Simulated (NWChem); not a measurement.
```json
[
 {"": "A", "SMILES": "[Zr]([F])([SH])([F])[SH]", "formula": "ZrH2S2F2", "geometry optimised at": "PBE0/def2-SVP"},
 {"": "B", "SMILES": "F[Si](F)(S)S", "formula": "SiH2S2F2", "geometry optimised at": "PBE0/def2-SVP"},
 {"": "C", "SMILES": "[CH3][Al]([CH3])[F]", "formula": "C2H6AlF", "geometry optimised at": "PBE0/def2-SVP"},
 {"": "D", "SMILES": "[F][Ti]([F])([SH])[SH]", "formula": "TiH2S2F2", "geometry optimised at": "PBE0/def2-SVP"}
]
```

**Question.** Rank by static isotropic polarisability, lowest first, as NWChem gives it at PBE0/def2-SVPD; def2 core potentials past Kr. Flexible species stand in one conformer each, which need not be the lowest.

**Answer.** C (50.1 bohr³), B (65.1 bohr³), D (80.8 bohr³), A (84.7 bohr³)
